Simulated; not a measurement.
Z-matrix (Å, degrees):
```
C
C 1 1.319
F 1 1.333 2 120.7
H 1 1.083 2 125.7 3 180.0
Br 2 1.870 1 121.2 3 180.0
H 2 1.081 1 123.0 3 -0.0
```

Total charge 0; spin multiplicity 1.

(1) List the CAM-B3LYP/def2-TZVPP orbital energies in eV. (Estimate.)

## Answers

(1) The program gave: Occupied: -13141.41, -1702.89, -1534.67, -1534.57, -1534.56, -674.42, -281.65, -280.52, -238.97, -179.98, -179.65, -179.64, -74.30, -74.20, -74.20, -73.94, -73.94, -36.17, -25.36, -22.58, -18.92, -16.96, -15.82, -15.25, -13.03, -12.78, -11.38, -9.97, -8.66. Lowest empty: 0.88, 1.11, 2.78, 3.19, 3.96, 4.86, 6.47, 6.50.
